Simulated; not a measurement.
Reactions of C2H6ClNSi, SMILES `C=N[SiH](C)Cl`.

Calculated with an electronic-structure code (gas phase, PBE0-D4/def2-TZVP geometries, no zero-point term in ΔE). CCSD(T)/CBS is the MP2 limit (def2-TZVPP, def2-QZVPP) plus CCSD(T) − MP2 in def2-TZVPP, frozen cores. This one scheme is used for every species, atoms too. Functionals use def2-TZVPP. No spin–orbit coupling; open shells (•) take unrestricted orbitals. Spin–orbit coupling would lower the free atoms: a little for C, Cl, Si. def2 core potentials past Kr. For Sn outer-core shells are correlated without core-valence functions, so the limit isn't a true one: a few kJ/mol of doubt a bond, and 10 to 20 or more in all where bonds break to atoms. One conformer a species, not always the lowest.

```csv
reaction,PBE-D4 (kcal/mol),CCSD(T)/CBS(def2) (kcal/mol)
`C=N[SiH](C)Cl` + `C#[C][SnH3]` → `C#C[SiH](C)Cl` + `C=[N][SnH3]`,8.2,9.6
`C=N[SiH](C)Cl` + `N=[C](S)[SnH3]` → `C[SiH](Cl)[SnH3]` + `C=NC(=N)S`,3.3,7.8
`C=N[SiH](C)Cl` + `[NH2][AlH2]` → `C[SiH](Cl)[NH][AlH2]` + `C=N`,-2.8,-4.3
`C=N[SiH](C)Cl` + CH₃OH → `CO[SiH](C)Cl` + `C=N`,-11.1,-13.0
`C=N[SiH](C)Cl` → `C=C[SiH](N)Cl`,-4.4,-6.7
`C=N[SiH](C)Cl` + NH₃ → `C=N[SiH](N)Cl` + CH₄,-12.3,-13.5
`C=N[SiH](C)Cl` + SiH₄ → `C=N[SiH]([SiH3])Cl` + CH₄,-1.7,1.7
`C=N[SiH](C)Cl` + `N[SiH](O)O` → `CN[SiH](O)O` + `C=N[SiH2]Cl`,21.9,22.5
`C=N[SiH](C)Cl` → 2 C• + Cl• + 6 H• + N• + Si•,1002.6,984.1
`C=N[SiH](C)Cl` + H₂ → `C=N[SiH2]C` + HCl,23.7,23.6
```

Largest T1 diagnostic: 0.015, for `N=[C](S)[SnH3]`.

Wall-clock times of runs on species here (2 to 12 atoms): PBE-D4/def2-TZVPP single point (24 runs), 0.1 to 3.9 s each; PBE0-D4/def2-TZVP vibrational analysis (19 runs), 0.15 s to 3.2 min each. They ran on 2 to 4 threads of various AMD EPYC and Arm Neoverse processors (where recorded). Some hosts were shared with other jobs. The program was a development build.
